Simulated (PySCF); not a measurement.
## Magnetic susceptibility: `C=C1[C@@H](F)C[C@@H]1F`, C5H6F2

Geometry (Å), atoms numbered from 1 in this order:
```xyz
13

C     1.8664   -0.4616    0.5448
C     0.6382   -0.1571    0.1840
C    -0.5808    0.3408    0.9266
F    -0.4357    1.5873    1.4890
C    -1.3629    0.3358   -0.3990
C    -0.1067   -0.1687   -1.1317
F    -0.2488   -1.4148   -1.6957
H     2.5900   -0.8155   -0.1700
H     2.1887   -0.3681    1.5682
H    -0.9586   -0.3128    1.7188
H    -1.6979    1.3217   -0.7087
H    -2.1913   -0.3667   -0.4272
H     0.2949    0.4800   -1.9166
```

Method: PySCF 2.14.0, GIAO B3LYP/pcSseg-1 magnetisability, rotational g tensor and spin-rotation constants, non-relativistic, gas phase. Geometry: GFN2-xTB.

Question: How diamagnetic is it, and how anisotropic?

Answer: Isotropic -875 × 10⁻³⁰ J/T², or -52.7 × 10⁻⁶ cm³/mol; principal values -976, -827, -821 × 10⁻³⁰ J/T², anisotropy 152 × 10⁻³⁰ J/T² (root of half the summed squared differences of the principal values). The susceptibility is in cgs units.

Question: Split it along the inertial axes a, b, c into diamagnetic and paramagnetic parts about the centre of mass, with the quadrupole moment.

Answer: 
```tsv
axis	χ (10⁻⁶ cm³/mol)	diamagnetic (10⁻⁶ cm³/mol)	paramagnetic (10⁻⁶ cm³/mol)	summed x² of all electrons (Å²)	quadrupole Θ (D Å)
a	-56.0	-384.8	328.8	112.0	-11.55
b	-49.5	-550.6	501.2	72.9	+7.69
c	-52.6	-784.7	732.1	17.8	+3.86
```
Anisotropies 2χaa − χbb − χcc = -9.9 and 2χbb − χaa − χcc = +9.7 × 10⁻⁶ cm³/mol. Θ is traceless in Buckingham's convention.

Question: And the rotational g tensor?

Answer: 
| axis | rotational constant (GHz) | g | nuclear part | electronic part |
| --- | --- | --- | --- | --- |
| a | 4.1360 | -0.0199 | 0.6190 | -0.6390 |
| b | 2.2797 | -0.0301 | 0.5066 | -0.5367 |
| c | 1.5913 | -0.0170 | 0.5303 | -0.5473 |

Asymmetric top; isotopes 12C, 19F, 1H; no vibrational averaging.

The PySCF run behind this (13 atoms in its input) took 16 s of wall time on one thread of Intel Xeon 6975P-C, with a peak memory of 0.7 GiB. The host was shared, so the time is rough.
